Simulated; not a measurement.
Pa XCI, 1 electrons, occupied as 1s1.

Calculated with a radial shooting solver on a logarithmic mesh with Libxc functionals: non-relativistic Kohn-Sham, PBE, spin-polarised, spherical densities, point nucleus; open shells are filled with parallel spins first (spin-orbit coupling, left out, can overturn this in heavy ions); relativity is left out, which matters for an element this heavy.

Energy parts (hartree):
total: -4139.9098
kinetic: 4139.9038
electron-nucleus: -8280.4030
Hartree: 28.4312
exchange-correlation: -27.8418

Orbitals (lengths in bohr, moments of r in powers of bohr; <r^-3> diverges for s and p1/2):
[
 {"orbital": "1s up", "occ.": "1", "eigenvalue (hartree)": "-4119.121", "<1/r>": "90.99", "<r>": "0.01649", "<r^4>": "3.289e-07", "<r^-3>": "-"},
 {"orbital": "2s up", "occ.": "0", "eigenvalue (hartree)": "-1022.109", "<1/r>": "22.68", "<r>": "0.06612", "<r^4>": "0.00004252", "<r^-3>": "-"},
 {"orbital": "2p up", "occ.": "0", "eigenvalue (hartree)": "-1020.420", "<1/r>": "22.67", "<r>": "0.05516", "<r^4>": "0.00002493", "<r^-3>": "31100"}
]

The highest occupied level is 1s up at -112087 eV. The spin density at the nucleus is 239977 e/bohr^3 (1s 239977). For comparison, the ionisation energy in NIST's Atomic Spectra Database is 128507 eV (theoretical). In exact Kohn-Sham theory the highest level is minus the ionisation energy, but local and semilocal functionals leave it too shallow, through self-interaction and a potential that decays too fast; potentials with the right tail come closer. Virial ratio -V/T = 2.00000. The density falls to 0.001 e/bohr^3 at r = 0.11 bohr. Spin moment in Bohr magnetons: 1. The electron density at the nucleus is 2.4e+05 e/bohr^3. Summed over all electrons, <r^2> = 0.0003626 bohr^2, which gives a Langevin (diamagnetic) susceptibility term of -0.000287 x 10^-6 cm^3/mol.

Time and hardware: the run behind this needed 0.03 s on one thread (processor not recorded).
